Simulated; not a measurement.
Start from `CC(C)I` and change one atom or group to get `C[CH](C)[GaH2]`.

PBE0-D4/def2-TZVP geometries, multiplicity 1.

Elements past krypton have def2 core potentials. Scalar relativity is left out up to krypton. Spin–orbit coupling is left out; it splits and shifts lone-pair levels of the heavy atoms by tenths of an eV.

```
                                                                                  property  `CC(C)I`
ideal-gas entropy at 298 K and 1 bar (rigid rotor, harmonic PBE0-D4/def2-TZVP) / J/(mol·K)       322
                                                       LUMO energy (B3LYP/def2-TZVPP) / eV     -0.96
                                                      HOMO–LUMO gap (PBE0/def2-TZVPP) / eV      6.43
                                                     HOMO–LUMO gap (B3LYP/def2-TZVPP) / eV      5.95
                                                         HOMO energy (PBE/def2-TZVPP) / eV     -6.01
                                                     LUMO energy (ωB97M-V/def2-TZVPP) / eV      1.22
```

Q: Give the same properties after the change, and the shifts. (Estimate.)

A: The calculation gave: 
| property | `C[CH](C)[GaH2]` | shift |
| --- | --- | --- |
| ideal-gas entropy at 298 K and 1 bar (rigid rotor, harmonic PBE0-D4/def2-TZVP) / J/(mol·K) | 349 | 27 |
| LUMO energy (B3LYP/def2-TZVPP) / eV | -1.74 | -0.78 |
| HOMO–LUMO gap (PBE0/def2-TZVPP) / eV | 5.73 | -0.70 |
| HOMO–LUMO gap (B3LYP/def2-TZVPP) / eV | 5.26 | -0.69 |
| HOMO energy (PBE/def2-TZVPP) / eV | -6.02 | -0.01 |
| LUMO energy (ωB97M-V/def2-TZVPP) / eV | 0.20 | -1.02 |

The zero-point energy changes by 30.8 kJ/mol with +6 modes. Modes under 60 cm⁻¹, often nearly free rotors, make the harmonic entropy too high.

B3LYP here is the variant with VWN-RPA as its local correlation; programs differ in this.

Positive LUMOs are unbound, so they and the gaps depend on the basis.

Wall times of runs on species here (11 to 13 atoms): PBE0-D4/def2-TZVPP single point (2 runs), 2.2 to 3 s each; B97M-V/def2-TZVPP single point (2 runs), 8 to 9 s each; wB97M-V/def2-TZVPP single point (2 runs), 9 to 12 s each; PBE0-D4/def2-TZVP relaxation (2 runs), 19 s to 1.8 min each; PBE0-D4/def2-TZVP vibrational analysis (2 runs), 2 to 2.5 min each. They ran on 4 threads of Arm Neoverse V2. The hosts were shared, and the program was a development build.
